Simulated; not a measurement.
Tm, configuration [Kr] 4d10 4f13 5s2 5p5 6s2 5d1 (not the ground configuration). Method: Dirac Kohn-Sham, PBE, spin-unpolarised, spherical densities, point nucleus; open shells are shared between the two j in proportion to 2j + 1; computed with a radial shooting solver on a logarithmic mesh with Libxc functionals.

X-ray form factor f0, the Fourier transform of the density (f0(0) = 69):

sin(theta)/lambda (1/angstrom),f0 (electrons)
0.05,67.697
0.1,64.718
0.15,61.324
0.2,57.921
0.25,54.536
0.3,51.206
0.4,45.010
0.5,39.685
0.6,35.188
0.8,28.104
1,23.031
1.25,18.899
1.5,16.330
2,12.839

Timing: the calculation behind this took 0.32 s on one thread (processor not recorded).
